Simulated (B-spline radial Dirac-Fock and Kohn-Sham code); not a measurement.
## Radiative decay of the M5 hole in Pa⁷⁺

System: protactinium as Pa⁷⁺ in the configuration [Xe] 4f14 5d10 6s2 6p4.

These are calculated numbers from a radial atomic solver; the model is a relativistic independent-particle model: LDA orbitals of the hole state, radiative multipoles to third order, Auger rates from the Coulomb interaction with a continuum orbital, Dirac-Fock energies.

```csv
line,multipole,energy (eV),rate (s⁻¹),share (%)
Mζ1,E1,2432.0,6.49e+12,2.79
Mα2,E1,3076.5,1.09e+13,4.68
Mα1,E1,3086.5,2.13e+14,91.7
M5-O3,E1,–,1.51e+12,0.648
M5-P3,E1,3442.9,2.35e+11,0.101
```

The listed lines hold 100.0 % of the radiative rate. A dash stands for an energy that rests on an unreliable hole state. The radiative width is 0.153 eV in the length form and 0.154 eV in the velocity form; the two differ because the transition energies are not eigenvalue differences of the potential that gave the orbitals.
